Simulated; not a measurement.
Consider the substitution at a C–C bond: `N#CC(F)Br` + `OC(F)[SiH3]` → `N#COC(F)[SiH3]` + `FCBr`.

Computed with an electronic-structure code on PBE0-D4/def2-TZVP structures; ΔE is electronic, products minus reactants. CCSD(T)/CBS is the MP2 limit (def2-TZVPP, def2-QZVPP) plus CCSD(T) − MP2 in def2-TZVPP, frozen cores. DFT in def2-TZVPP. For Br outer-core shells are correlated without core-valence functions, which leaves a few kJ/mol of doubt a bond. Scalar relativity is left out up to krypton. One conformer a species, not always the lowest.

CCSD(T)/CBS gives +50.9 kJ/mol.

Q: Another level gave +53.3 kJ/mol. Which?
A. HF/def2-TZVPP
B. ωB97M-V/def2-TZVPP
C. MP2/def2-TZVPP
D. r2SCAN/def2-TZVPP

A: C. MP2/def2-TZVPP 53.3, r2SCAN 41.1, ωB97M-V 46.5, HF/def2-TZVPP 33.5 kJ/mol.

Largest T1 diagnostic among the species: 0.014.

In def2-TZVPP, CCSD(T) changes the Hartree–Fock value by +15.2 kJ/mol (the triples alone add +0.4 kJ/mol) and MP2 changes it by +19.9 kJ/mol.

CCSD(T)/CBS has its own doubt, a few kJ/mol and more with outer-core shells, so smaller differences from it don't rank the levels.

Wall-clock times of runs on species here (5 to 10 atoms): PBE0-D4/def2-TZVPP single point (4 runs), 0.85 to 3.7 s each on 2 to 4 threads; PBE0-D4/def2-TZVP vibrational analysis (3 runs), 14 s to 2.2 min each on 2 threads. The processor was Arm Neoverse V1 (where recorded). Some hosts were shared, so the times are rough. The program was a development build.
